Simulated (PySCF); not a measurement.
Input for PySCF:
```python
from pyscf import gto, scf, ci

mol = gto.Mole()
mol.atom = '''
    N     0.00000000   -0.00000000    0.00000000
    H     0.01502573    1.02772160   -0.01944823
    H     0.88265094   -0.52673581    0.01709961
    H    -0.89767667   -0.50098579    0.00234863
'''
mol.basis = 'cc-pvtz'
mol.charge = 1
mol.spin = 1
mol.verbose = 4
mol.max_memory = 1800
mol.build()

mf = scf.UHF(mol)
mf.kernel()

myci = ci.CISD(mf, frozen=1)
myci.kernel()
print('E(CISD) = %.10f' % myci.e_tot)
```

Problem. What is the computed SCF-reference <S^2> (CISD/cc-pVTZ (PySCF))?

Solution. 0.761

Problem. Estimate the SCF-reference Mulliken (on the basis functions themselves) charges in atom order that CISD/cc-pVTZ returns for this input.

Solution. N1 0.15, H2 0.28, H3 0.28, H4 0.28

Problem. Give the total energy at the level CISD/cc-pVTZ.

Solution. -56.0945 Eh

Problem. Give the number of basis functions at the level CISD/cc-pVTZ.

Solution. 72

Problem. Give the nuclear repulsion energy at the level CISD/cc-pVTZ.

Solution. 11.7015 Eh

Problem. Give the SCF-reference HOMO energy at the level CISD/cc-pVTZ.

Solution. -25.02 eV

These values belong to the state on which the SCF converged, which isn't shown to be the lowest.
